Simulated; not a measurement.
Program: an electronic-structure code.

Input:

```yaml
crystal:
  periodic: [false, false, false]
  atoms:
    - { symbol: Ge, position_ang: [-0.076941, -0.049297, 0.188776] }
    - { symbol: H, position_ang: [0.005841, -0.029161, 1.707653] }
    - { symbol: O, position_ang: [1.450796, 0.087311, -0.67399] }
    - { symbol: H, position_ang: [1.762434, -0.764686, -1.001014] }
    - { symbol: O, position_ang: [-1.132172, 1.244064, -0.333485] }
    - { symbol: H, position_ang: [-1.054763, 1.431503, -1.2763] }
    - { symbol: F, position_ang: [-0.717094, -1.584835, -0.31774] }
basis:
  gaussian: { orbitals: def2-SVP }
hamiltonian:
  xc: pbe0
md:
  timestep: 0.25
  n_steps: 25
  ensemble: nve
  temperature: 1500.0
  initial_velocities: maxwell_boltzmann
  seed: 363899
  friction: 0.001
  temperature_schedule: [{ n_steps: 10, end_temperature: 100.0 }]
```

Command:

```bash
$ dft run input.yaml --threads 1 --pin off --max-ram 2048MiB --backend cpu --events-out ev --progress --plain --runs-dir out
```

Task: Does this input run?

Result: The input was rejected before any iteration.

```
Error: invalid value for `md.friction`: only applies to ensemble: nvt_langevin or npt_langevin — drop it or switch ensemble
```

Timing: the PBE0/def2-SVP dynamics run behind this (7 atoms in its input) lasted 0.02 s of wall time on one thread of AMD EPYC 9R45 (Zen 5). The host was shared, so the time is rough. The program was a development build.
